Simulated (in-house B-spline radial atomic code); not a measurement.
Orbital energies and mean radii along the 31-electron series, configuration 1s2 2s2 2p6 3s2 3p6 3d10 4s2 4p1/2(1). The effective charge is n√(-2ε), a non-relativistic measure. Computed with a radial B-spline atomic code at the basis-set limit: Dirac-Hartree-Fock, jj configuration that fills j = l - 1/2 first, finite nuclei.

```tsv
ion	Z	energy of 3p3/2 (Eh)	mean radius of 3p3/2 (bohr)	energy of 3d3/2 (Eh)	mean radius of 3d3/2 (bohr)	energy of 3d5/2 (Eh)	mean radius of 3d5/2 (bohr)	energy of 4p1/2 (Eh)	mean radius of 4p1/2 (bohr)	effective charge of 3p3/2
Db74+	105	-406.12	0.1291	-382.68	0.11031	-369.6	0.11595	-235.17	0.22752	85.499
Sg75+	106	-416.19	0.12757	-392.43	0.10894	-378.76	0.11463	-241.99	0.22394	86.553
Bh76+	107	-426.39	0.12607	-402.31	0.1076	-388.03	0.11334	-248.96	0.22043	87.607
Hs77+	108	-436.73	0.1246	-412.32	0.10629	-397.41	0.11208	-256.08	0.21698	88.663
Mt78+	109	-447.2	0.12316	-422.47	0.10501	-406.91	0.11085	-263.35	0.21358	89.719
```

(1) How does the screening of 3p3/2 change?

Answers

(1) Z less the effective charge goes from 19.50 at Z = 105 to 19.28 at Z = 109.

Time and hardware: 5 timed runs behind this took 0.31 to 0.89 s of wall time each (median 0.46 s), on one thread (processor not recorded).
